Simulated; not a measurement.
The same path of BFH3N + ClH (8 atoms, charge 0, multiplicity 1) was run twice with different band settings. Lost on the way: B1–H2, Cl7–H8. Made: B1–Cl7, H2–H8.

These are results of RKS BLYP-D4/def2-SVP, not measurements.

Relaxed end points:

```xyz
8
Properties=species:S:1:pos:R:3
B 0.033 -0.190 -0.200
H -0.045 -0.412 0.997
N 1.276 -0.183 -0.842
H 2.155 -0.330 -0.346
H 1.384 0.002 -1.841
F -1.101 0.018 -0.896
Cl 0.173 2.658 1.802
H 0.065 1.362 1.692
```

```xyz
8
Properties=species:S:1:pos:R:3
B -0.099 0.729 -0.861
H 0.727 -0.185 2.920
N 1.120 0.039 -0.893
H 1.266 -0.772 -1.495
H 1.919 0.295 -0.314
F -1.130 0.345 -1.631
Cl -0.329 2.141 0.222
H 0.465 0.332 2.418
```

Common settings: spring 5.0 eV/Å²; optimiser quadratic models (default); start path through a guess of the saddle point; force threshold 0.05 eV/Å; iteration limit 60; end points relaxed.

| run | movable images | climbing image |
| --- | --- | --- |
| 1 | 7 | yes |
| 2 | 4 | no |

(1) What does each run give, and how far can it be trusted?

Results:

(1) Run 1: converged after 37 iterations, highest image 1.198 eV above the first end. The profile has 2 maxima (images 2, 5) with wells between them (image 4): this band takes more than one step, which may be the mechanism or a detour left from its start path. Neighbouring images differ by up to 1.5 eV, so the band resolves the path poorly. A vibrational analysis at the climbing image gives one clearly imaginary mode, 820i cm⁻¹: a first-order saddle point.
Run 2: converged after 45 iterations, highest image 0.004 eV above the first end. The profile has 2 maxima (images 2, 4) with wells between them (image 3): this band takes more than one step, which may be the mechanism or a detour left from its start path. A structure lower than the first end lies on the path between it and the top, so the climb from that side starts below the end, which may itself be a saddle point or a shallow side well. The top lies less than 8 meV above the higher end, about what the thresholds resolve: that end is a shoulder or a very shallow well. No image climbed, so the highest image needn't sit at the top of the path. A band with more images between the same ends climbed to 1.20 eV, so this one has probably stepped over the top.
The orbitals stay closed-shell, which can raise the energy where a bond breaks towards radicals; this wasn't checked here.

Wall times: BLYP-D4/def2-SVP relaxation (2 runs, 8 atoms), 21 to 81 s each; BLYP-D4/def2-SVP vibrational analysis, 59 s; BLYP-D4/def2-SVP path search (2 runs, 8 atoms), 5.8 to 8.4 min each. They ran on one thread of Arm Neoverse V1. Launch command: `dft run input.yaml --threads 1 --pin off --max-ram 2048MiB --backend cpu --events-out ev --progress --plain --runs-dir out`. Each time covers all that its run computed. The hosts were shared, and the program was a development build.
